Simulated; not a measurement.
The numbers below are computed, except where a source is named.
All-electron atom: Au in [Xe] 4f14 5d10 6s1. Level of theory: non-relativistic Kohn-Sham, PBE, spin-polarised, spherical densities, point nucleus; open shells are filled with parallel spins first (spin-orbit coupling, left out, can overturn this in heavy ions); relativity is left out, which matters for an element this heavy (a radial shooting solver on a logarithmic mesh with Libxc functionals).

Local quantities along the radius. ELF = 1/(1 + alpha^2) is the electron localisation function; alpha = (tau - tau_W)/tau_unif compares the Pauli kinetic energy density with that of the uniform gas (summed over spins); s = |grad rho|/(2 (3 pi^2)^(1/3) rho^(4/3)) is the reduced gradient; r v_xc is r times the local exchange-correlation potential of spin up (hartree bohr); 4 pi r^2 rho is in e/bohr.

r (bohr)	ELF	alpha	s	r v_xc	4 pi r^2 rho
0.000869	0.999	0.02327	0.3780	-0.09298	2.927
0.001187	0.999	0.02490	0.3843	-0.1130	5.194
0.001609	0.999	0.02723	0.3928	-0.1386	8.926
0.002198	0.999	0.03087	0.4049	-0.1723	15.18
0.003003	0.999	0.03667	0.4219	-0.2149	24.95
0.004102	0.998	0.04640	0.4458	-0.2670	39.17
0.005604	0.996	0.06402	0.4797	-0.3277	57.76
0.007656	0.990	0.09917	0.5275	-0.3936	78.34
0.01038	0.970	0.1750	0.5900	-0.4558	94.96
0.01418	0.881	0.3671	0.6623	-0.5072	101.8
0.01937	0.592	0.8298	0.6832	-0.5394	97.10
0.02646	0.338	1.400	0.5192	-0.5649	93.50
0.03614	0.441	1.126	0.2936	-0.6692	108.9
0.04938	0.686	0.6765	0.3005	-0.8339	136.1
0.06692	0.665	0.7104	0.4193	-0.9208	139.2
0.09143	0.399	1.226	0.3998	-0.9292	119.1
0.1249	0.499	1.002	0.2259	-1.076	125.0
0.1706	0.696	0.6613	0.3530	-1.240	128.3
0.2331	0.379	1.281	0.4653	-1.146	86.54
0.3185	0.450	1.106	0.1615	-1.283	81.08
0.4316	0.726	0.6140	0.3247	-1.494	84.95
0.5897	0.483	1.035	0.6069	-1.305	45.29
0.8056	0.311	1.487	0.4249	-1.136	22.91
1.101	0.683	0.6817	0.4214	-1.262	18.48
1.503	0.600	0.8163	0.6944	-1.155	10.31
2.038	0.334	1.412	0.9862	-0.9625	4.092
2.784	0.212	1.929	1.317	-0.8063	1.405
3.803	0.228	1.838	1.916	-0.6396	0.4383
5.195	0.298	1.536	3.314	-0.4780	0.1052
7.098	0.324	1.445	7.291	-0.3830	0.01546
9.697	0.187	2.084	22.44	-0.1987	0.0009732

On this mesh the ELF has minima near r = 0.026, 0.11, 0.27, 0.69, 3.3 bohr, which separate the shells, and maxima near 0.057 (0.72), 0.17 (0.70), 0.43 (0.73), 1.3 (0.69), 6.0 (0.32).

The calculation behind this needed 0.3 s of wall time on one thread of Intel Xeon Platinum 8488C. The host was shared, so the time is rough.
